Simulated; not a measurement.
The numbers below are computed, except where a source is named.
Ra4+, 84 electrons, occupied as [Xe] 4f14 5d9.5 6s2 6p4 6d0.5 (fractional occupations, a model configuration). Level of theory: non-relativistic Kohn-Sham, r2SCAN, spin-polarised, spherical densities, point nucleus; open shells are filled with parallel spins first (spin-orbit coupling, left out, can overturn this in heavy ions); meta-GGA in the generalised Kohn-Sham scheme; relativity is left out, which matters for an element this heavy (a radial shooting solver on a logarithmic mesh with Libxc functionals).

Local quantities along the radius. ELF = 1/(1 + alpha^2) is the electron localisation function; alpha = (tau - tau_W)/tau_unif compares the Pauli kinetic energy density with that of the uniform gas (summed over spins).

```
   r/bohr * ELF (the largest magnitude, 0.999, reaches the edge; | marks zero)
 0.001048 |                                                      *
 0.001421 |                                                      *
  0.00191 |                                                      *
 0.002589 |                                                      *
 0.003508 |                                                      *
 0.004755 |                                                      *
 0.006444 |                                                      *
 0.008733 |                                                     *
  0.01174 |                                                 *
  0.01591 |                                     *
  0.02157 |                    *
  0.02923 |                    *
  0.03961 |                                 *
  0.05368 |                                      *
  0.07218 |                          *
  0.09782 |                     *
   0.1326 |                                   *
   0.1797 |                             *
   0.2435 |                  *
     0.33 |                                     *
   0.4473 |                                *
   0.6013 |              *
    0.815 |                                     *
    1.104 |                            *
    1.497 |                *
    2.029 |                                       *
    2.749 |                              *
    3.696 |  *
     5.01 *
    6.789 *
```

On this mesh the ELF has minima near r = 0.025, 0.084, 0.24, 0.60, 1.5 bohr, which separate the shells, and maxima near 0.054 (0.70), 0.15 (0.67), 0.38 (0.72), 0.95 (0.70), 2.4 (0.73).

Self-consistent cycle (total energy in hartree, residual of the potential): 1: -23075.46784, 1e+01; 2: -23089.50780, 7e+00; 3: -23093.94184, 1e+00; 4: -23093.94489, 4e-01; 5: -23093.95744, 6e-02; 6: -23093.95774, 2e-03; 7: -23093.95774, 7e-04; 8: -23093.95774, 2e-05; 9: -23093.95774, 9e-06; 10: -23093.95774, 4e-06.

Time and hardware: the run behind this took 0.25 s (wall time) on one thread (processor not recorded).
